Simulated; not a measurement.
Ce4+, 54 electrons, occupied as [Xe].

Method: Dirac Kohn-Sham, PBE, spin-unpolarised, spherical densities, finite nucleus; Fermi nuclear charge, rms radius 4.8771 fm; computed with a radial shooting solver on a logarithmic mesh with Libxc functionals.

Energy parts (eV):
part                      energy
total                 -241148.47
kinetic                258709.68
electron-nucleus      -585004.73
Hartree                 90823.30
exchange-correlation    -5676.72

Orbitals (lengths in bohr, moments of r in powers of bohr; r(90%) holds 90 % of the orbital's charge):
[
 {"orbital": "1s1/2", "occ.": "2", "eigenvalue (eV)": "-40275.03", "r(90%)": "0.0443", "small-component weight": "4.61e-02"},
 {"orbital": "2s1/2", "occ.": "2", "eigenvalue (eV)": "-6483.744", "r(90%)": "0.163", "small-component weight": "1.00e-02"},
 {"orbital": "2p1/2", "occ.": "2", "eigenvalue (eV)": "-6124.118", "r(90%)": "0.145", "small-component weight": "1.00e-02"},
 {"orbital": "2p3/2", "occ.": "4", "eigenvalue (eV)": "-5677.599", "r(90%)": "0.153", "small-component weight": "9.44e-03"},
 {"orbital": "3s1/2", "occ.": "2", "eigenvalue (eV)": "-1432.422", "r(90%)": "0.409", "small-component weight": "3.07e-03"},
 {"orbital": "3p1/2", "occ.": "2", "eigenvalue (eV)": "-1280.114", "r(90%)": "0.403", "small-component weight": "3.01e-03"},
 {"orbital": "3p3/2", "occ.": "4", "eigenvalue (eV)": "-1192.379", "r(90%)": "0.420", "small-component weight": "2.84e-03"},
 {"orbital": "3d3/2", "occ.": "4", "eigenvalue (eV)": "-926.0174", "r(90%)": "0.394", "small-component weight": "2.72e-03"},
 {"orbital": "3d5/2", "occ.": "6", "eigenvalue (eV)": "-907.1868", "r(90%)": "0.399", "small-component weight": "2.67e-03"},
 {"orbital": "4s1/2", "occ.": "2", "eigenvalue (eV)": "-325.1845", "r(90%)": "0.912", "small-component weight": "9.52e-04"},
 {"orbital": "4p1/2", "occ.": "2", "eigenvalue (eV)": "-268.4676", "r(90%)": "0.949", "small-component weight": "8.87e-04"},
 {"orbital": "4p3/2", "occ.": "4", "eigenvalue (eV)": "-249.4217", "r(90%)": "0.988", "small-component weight": "8.34e-04"},
 {"orbital": "4d3/2", "occ.": "4", "eigenvalue (eV)": "-156.1301", "r(90%)": "1.10", "small-component weight": "6.93e-04"},
 {"orbital": "4d5/2", "occ.": "6", "eigenvalue (eV)": "-152.7574", "r(90%)": "1.11", "small-component weight": "6.79e-04"},
 {"orbital": "4f5/2", "occ.": "0", "eigenvalue (eV)": "-47.3952", "r(90%)": "1.60", "small-component weight": "3.91e-04"},
 {"orbital": "4f7/2", "occ.": "0", "eigenvalue (eV)": "-47.0026", "r(90%)": "1.61", "small-component weight": "3.87e-04"},
 {"orbital": "5s1/2", "occ.": "2", "eigenvalue (eV)": "-78.7983", "r(90%)": "2.08", "small-component weight": "2.31e-04"},
 {"orbital": "5p1/2", "occ.": "2", "eigenvalue (eV)": "-62.2826", "r(90%)": "2.30", "small-component weight": "1.94e-04"},
 {"orbital": "5p3/2", "occ.": "4", "eigenvalue (eV)": "-59.0504", "r(90%)": "2.38", "small-component weight": "1.81e-04"},
 {"orbital": "6s1/2", "occ.": "0", "eigenvalue (eV)": "-29.4225", "r(90%)": "4.31", "small-component weight": "6.67e-05"}
]

The highest occupied level is 5p3/2 at -59.050 eV. For comparison, the ionisation energy in NIST's Atomic Spectra Database is 65.6 eV (semi-empirical). In exact Kohn-Sham theory the highest level is minus the ionisation energy, but local and semilocal functionals leave it too shallow, through self-interaction and a potential that decays too fast; potentials with the right tail come closer. Summed over all electrons, <r^2> = 34.74 bohr^2, which gives a Langevin (diamagnetic) susceptibility term of -27.5 x 10^-6 cm^3/mol. The electron density at the nucleus is 3.83e+05 e/bohr^3. The density falls to 0.001 e/bohr^3 at r = 3.31 bohr.

Timing: the calculation behind this took 0.14 s of wall time on one thread (processor not recorded).
